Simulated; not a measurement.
Process, species as SMILES: CCNCC → CC[N]CC + H atom (the H-N bond at the site shown breaks; other sites are not compared here)
Each molecule is optimised on its own at B3LYP-D3(BJ)/def2-TZVP, one conformer each, not searched for the lowest. Frequencies are from the program.

Quantity: bond dissociation energy (0 K, with B3LYP-D3(BJ) harmonic zero-point energies), in eV. Correlated levels leave the core frozen unless marked. UHF or UKS for open shells. No spin-orbit coupling. No relativistic terms. CBS(X,Y): correlation extrapolated as X^-3; Hartree-Fock from the larger set.

CCSD(T)/CBS(cc-pVTZ,cc-pVQZ) gives 3.98 eV.

Question: Another calculation gave 3.65 eV. Which level was it?
A. B2GP-PLYP/def2-TZVPD
B. BLYP/def2-TZVPD
C. SVWN5/def2-TZVPD

Answer: B, BLYP/def2-TZVPD. The others give 3.83 (B2GP-PLYP), 4.30 (SVWN5) eV.
